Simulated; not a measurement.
The numbers below are computed, except where a source is named.
All-electron atom: Cm1.6+ in [Xe] 4f14 5d10 5f7 6s1.4 6p6 7s2 (fractional occupations, a model configuration). Level of theory: Dirac Kohn-Sham, PBE, spin-unpolarised, spherical densities, point nucleus; open shells are shared between the two j in proportion to 2j + 1 (a radial shooting solver on a logarithmic mesh with Libxc functionals).

Normalised radial functions P(r) = r R(r) (large component), r in bohr:

r,6s1/2,6p3/2,5f7/2
0.0005215,0.0528,0.0004,0.0000
0.0008361,0.0710,0.0010,0.0000
0.00134,0.0933,0.0025,0.0000
0.002149,0.1174,0.0058,0.0000
0.003418,0.1370,0.0129,0.0000
0.00548,0.1394,0.0281,0.0000
0.008785,0.1018,0.0575,0.0001
0.01408,0.0023,0.1054,0.0005
0.02258,-0.1415,0.1585,0.0027
0.0362,-0.2072,0.1571,0.0131
0.05803,-0.0128,0.0086,0.0536
0.0923,0.2822,-0.2110,0.1695
0.148,0.0359,-0.0999,0.3847
0.2372,-0.4082,0.3078,0.4931
0.3803,0.2681,-0.0153,0.0916
0.6097,0.3988,-0.4732,-0.6733
0.9775,-0.8301,0.3379,-0.9739
1.567,-0.8622,0.9086,-0.6522
2.492,-0.2136,0.4679,-0.2515
3.996,-0.0116,0.0729,-0.0500
6.406,-0.0001,0.0023,-0.0035
10.27,0.0000,0.0000,0.0000

6s1/2: eigenvalue -71.037 eV, 5 radial nodes at r = 0.0142, 0.0591, 0.152, 0.334, 0.717 bohr, <r> = 1.34 bohr, 90 % of the charge inside 1.90 bohr. 6p3/2: eigenvalue -37.644 eV, 4 radial nodes at r = 0.0591, 0.165, 0.377, 0.844 bohr, <r> = 1.71 bohr, 90 % of the charge inside 2.47 bohr. 5f7/2: eigenvalue -21.352 eV, 1 radial node at r = 0.404 bohr, <r> = 1.21 bohr, 90 % of the charge inside 1.92 bohr.

Time and hardware: the run behind this took 0.21 s of wall time on one thread (processor not recorded).
